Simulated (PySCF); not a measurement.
Match the calculated data to a structure.

All candidates are C3H10O2Si.

| technique | computed result |
| --- | --- |
| Rotational structure | rotational constants A, B, C: 5.086, 1.558, 1.311 GHz [GFN2-xTB] |
| Triplet | lowest triplet excitation (Tamm–Dancoff): 7.12 eV [TDA PBE0/def2-SVPD] |
| Dipole | 1.62 D [PBE0/def2-SVPD] |
| 1H NMR | chemical shifts (computed TMS as zero) by class: 5.17 (1 H), 3.95 (1 H), 3.82 (1 H), 1.66 (1 H), 1.30 (3 H), 0.11 (3 H) ppm [GIAO PBE0/pcSseg-1] |
| NMR, other nuclei | isotropic shieldings of nuclei other than C and H, by class: 277 (1 O), 295 (1 O), 367 (1 Si) ppm [GIAO PBE0/pcSseg-1] |
| UV, first state | lowest singlet excitation: 7.29 eV (170 nm, f = 0.003) [TDDFT PBE0/def2-SVPD] |
| Polarisability | 70.1 au [PBE0/def2-SVPD] |
| 13C NMR | chemical shifts (computed TMS as zero) by class: 60.1 (1 C), 20.6 (1 C), -0.8 (1 C) ppm [GIAO PBE0/pcSseg-1] |
| UV, strongest line | among the 6 lowest singlet transitions: S3 at 7.87 eV (157 nm, f = 0.050) [TDDFT PBE0/def2-SVPD] |

Electronic properties: PySCF, gas phase, density fitting. Levels stand in brackets. The structure is a single GFN2-xTB conformer in the gas phase; no vibrational or solvent corrections. NMR values are class means; diastereotopic atoms form classes of their own.

**Question.** Which candidate is it?
A. `CC(C)O[SiH2]O`
B. `CCO[Si@@H](C)O`
C. `CCC[SiH](O)O`

**Answer.** B. It is `CCO[Si@@H](C)O`. Numbering: `[CH3:1][CH2:2][O:3][Si@@H:4]([CH3:5])[OH:6]`. Its formula, C3H10O2Si, gives 0 degrees of unsaturation, so no ring and no π bond. 3 carbons fall into 3 classes; from least to most shielded: sp3 carbon bound to oxygen [C2] (60.1 ppm), methyl carbon [C1] (20.6 ppm), Si-methyl carbon [C5] (-0.8 ppm). Hydrogen classes from least to most shielded: 1 H on an oxygen-bound silicon, Si4 (5.17 ppm), 1 H on an sp3 carbon bound to oxygen, C2 (3.95 ppm), 1 H on an sp3 carbon bound to oxygen, C2 (3.82 ppm), 1 H on a silanol oxygen, O6 (1.66 ppm), 3 H on a methyl carbon, C1 (1.30 ppm, a mean of values up to 0.5 ppm apart in this geometry), 3 H on an Si-methyl carbon, C5 (0.11 ppm). The other shieldings belong to: 277 ppm, silyl ether oxygen [O3]; 295 ppm, silanol oxygen [O6]; 367 ppm, oxygen-bound silicon [Si4]. The optimised geometry has point group C1 and is an asymmetric top.

The others, at the same levels:
- `CCC[SiH](O)O` fails: its computed 13C shifts are 24.7 (1 C), 21.0 (1 C), 18.7 (1 C) ppm, 1H shifts are 5.21 (1 H), 1.49 (2 H), 1.39 (2 H), 1.07 (3 H), 0.43 (2 H) ppm and lowest singlet excitation is 6.98 eV (178 nm, f = 0.014) (against 7.29 eV).
- `CC(C)O[SiH2]O` fails: it has 2 carbon classes against 3; its computed 13C shifts are 66.5 (1 C), 27.3 (2 C) ppm, 1H shifts are 5.04 (2 H), 4.11 (1 H), 1.44 (1 H), 1.25 (6 H) ppm and lowest singlet excitation is 7.06 eV (176 nm, f = 0.002) (against 7.29 eV).

Each candidate is one conformer, not necessarily the lowest. Dipoles, sizes and rotational constants follow the conformer. The torsions of the flexible species, by atom-mapped SMILES:
- `[CH3:1][CH2:2][O:3][Si@@H:4]([CH3:5])[OH:6]`: C1–C2–O3–Si4 -176°, C2–O3–Si4–C5 59°, H–O6–Si4–O3 26°
- `[CH3:1][CH2:2][CH2:3][SiH:4]([OH:5])[OH:6]`: C1–C2–C3–Si4 180°, C2–C3–Si4–O5 57°, H–O5–Si4–C3 151°, H–O6–Si4–C3 56°
- `[CH3:1][CH:2]([CH3:3])[O:4][SiH2:5][OH:6]`: C1–C2–O4–Si5 -152°, C2–O4–Si5–O6 -178°, H–O6–Si5–O4 -15°

Wall times with 16 atoms in the input: PBE0/pcSseg-1 NMR shielding (3 runs), 24 to 52 s each; TDDFT PBE0/def2-SVPD (3 runs), 38 to 76 s each. They ran on one thread of Arm Neoverse N1 or Arm Neoverse V1 (where recorded). The times give a sense of scale, and aren't a controlled comparison. Some hosts were shared, so the times are rough.
